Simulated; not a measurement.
Start from `F[C@@H]1CO[C@@H](F)C1` and change one atom or group to get `FC1CCCO1`.

PBE0-D4/def2-TZVP geometries, multiplicity 1.

```
                                      property  `F[C@@H]1CO[C@@H](F)C1`
          HOMO–LUMO gap (PBE0/def2-TZVPP) / eV                     9.86
             LUMO energy (PBE/def2-TZVPP) / eV                     0.45
            LUMO energy (PBE0/def2-TZVPP) / eV                     1.28
size of the dipole moment (PBE/def2-TZVPP) / D                     1.46
         LUMO energy (ωB97M-V/def2-TZVPP) / eV                     2.71
         HOMO–LUMO gap (B3LYP/def2-TZVPP) / eV                     9.25
```

**Question.** What does the change do to each property? (Estimate.)

**Answer.** The calculation gave: 
```tsv
property	`FC1CCCO1`	shift
HOMO–LUMO gap (PBE0/def2-TZVPP) / eV	9.32	-0.54
LUMO energy (PBE/def2-TZVPP) / eV	0.38	-0.07
LUMO energy (PBE0/def2-TZVPP) / eV	1.19	-0.09
size of the dipole moment (PBE/def2-TZVPP) / D	2.46	1.00
LUMO energy (ωB97M-V/def2-TZVPP) / eV	2.62	-0.09
HOMO–LUMO gap (B3LYP/def2-TZVPP) / eV	8.74	-0.51
```

With PBE0 the HOMO rises by 0.44 eV and the LUMO falls by 0.09 eV, so the gap narrows by about 0.53 eV. PBE moves the HOMO by 0.40 eV and ωB97M-V by 0.46 eV. Dipoles are sizes alone; their direction can turn.

Positive LUMOs are unbound, so they and the gaps depend on the basis.

B3LYP here is the variant with VWN-RPA as its local correlation; programs differ in this.

Wall-clock times of runs on species here (13 atoms): PBE0-D4/def2-TZVPP single point (2 runs), 3.6 to 4.6 s each; B97M-V/def2-TZVPP single point, 11 s; wB97M-V/def2-TZVPP single point (2 runs), 14 to 16 s each; PBE0-D4/def2-TZVP relaxation (2 runs), 37 to 53 s each; PBE0-D4/def2-TZVP vibrational analysis, 5.1 min. They ran on 4 threads of Arm Neoverse V1 or Intel Xeon Platinum 8259CL. The hosts were shared, and the program was a development build.
